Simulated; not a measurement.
Reaction (ligand exchange at a B–O bond): `CCOB(F)F` + H₂S → `FB(F)S` + `CCO`

Computed with an electronic-structure code on PBE0-D4/def2-TZVP structures; ΔE is electronic, products minus reactants. CBS: MP2 limit from def2 TZ/QZ plus the TZ coupled-cluster correction, frozen cores. This one scheme is used for every species. Functionals use def2-TZVPP. One conformer a species, not always the lowest.

(1) Is it downhill or uphill in electronic energy at CCSD(T)/CBS, and by how much? (An estimate is asked.)

(2) What do these levels give: r2SCANh-D4, ωB97X-V, PBE-QIDH, r2SCANh, CAM-B3LYP, CCSD/def2-TZVPP? (Estimate.)

Largest T1 diagnostic among the species: 0.013.

Results:

(1) The program gave: Uphill: ΔE = +18.0 kcal/mol.

(2) The program gave: r2SCANh-D4 17.3, ωB97X-V 17.6, PBE-QIDH 17.2, r2SCANh 17.2, CAM-B3LYP 19.1, CCSD/def2-TZVPP 19.0 kcal/mol.

From PBE to PBE0 (25 % exact exchange), in def2-TZVPP and without D4, ΔE moves by +1.4 kcal/mol. At CCSD(T), def2-SVP lies +3.1 kcal/mol from the extrapolated value and def2-TZVPP +0.4 kcal/mol.

Wall-clock times of runs on species here (3 to 11 atoms): CCSD(T)/def2-SVP single point (4 runs), 0.15 to 14 s each; PBE0-D4/def2-TZVP vibrational analysis (4 runs), 2.9 s to 4.2 min each. They ran on 2 to 4 threads of AMD EPYC 7R13 or Arm Neoverse N1 (where recorded). Some hosts were shared with other jobs. The program was a development build.
